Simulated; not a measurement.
All-electron atom: the gold ion Au3+ in [Xe] 4f14 5d8.

All-electron calculation, scalar-relativistic Kohn-Sham, PBE, spin-polarised, spherical densities, finite nucleus; open shells are filled with parallel spins first (spin-orbit coupling, left out, can overturn this in heavy ions); Fermi nuclear charge, rms radius 5.4371 fm. Program: a radial shooting solver on a logarithmic mesh with Libxc functionals.

Energy parts (eV):
total: -517159.91
kinetic: 578313.30
electron-nucleus: -1283819.97
Hartree: 198172.26
exchange-correlation: -9825.50

Orbitals (lengths in bohr, moments of r in powers of bohr; r(max) is where P^2 peaks):
\begin{tabular}{lrrr}
orbital & occ. & eigenvalue (eV) & r(max) \\ \hline
1s up & 1 & -80778.13 & 0.01042 \\
1s down & 1 & -80778.13 & 0.01042 \\
2s up & 1 & -14283.74 & 0.06018 \\
2s down & 1 & -14283.58 & 0.06018 \\
2p up & 3 & -12357.49 & 0.04981 \\
2p down & 3 & -12357.36 & 0.04981 \\
3s up & 1 & -3399.374 & 0.1696 \\
3s down & 1 & -3399.314 & 0.1697 \\
3p up & 3 & -2840.343 & 0.1690 \\
3p down & 3 & -2840.275 & 0.1690 \\
3d up & 5 & -2242.086 & 0.1376 \\
3d down & 5 & -2241.969 & 0.1376 \\
4s up & 1 & -766.5013 & 0.3827 \\
4s down & 1 & -766.3460 & 0.3827 \\
4p up & 3 & -583.1016 & 0.4028 \\
4p down & 3 & -582.9579 & 0.4028 \\
4d up & 5 & -362.5937 & 0.4103 \\
4d down & 5 & -362.4272 & 0.4103 \\
4f up & 7 & -117.8204 & 0.3755 \\
4f down & 7 & -117.5814 & 0.3755 \\
5s up & 1 & -145.0606 & 0.8482 \\
5s down & 1 & -143.9869 & 0.8467 \\
5p up & 3 & -96.2879 & 0.9517 \\
5p down & 3 & -94.9659 & 0.9494 \\
5d up & 5 & -41.3027 & 1.186 \\
5d down & 3 & -39.8365 & 1.183 \\
6s up & 0 & -33.6697 & 2.043 \\
6s down & 0 & -32.7628 & 2.061 \\
6p up & 0 & -23.9056 & 2.498 \\
6p down & 0 & -23.2947 & 2.527 \\
\end{tabular}

The highest occupied level is 5d down at -39.837 eV. The density falls to 0.001 e/bohr^3 at r = 3.29 bohr. Spin moment in Bohr magnetons: 2. The electron density at the nucleus is 2.302e+06 e/bohr^3 (large components only).

Cost: the run behind this took 0.26 s (wall time) on one thread (processor not recorded).
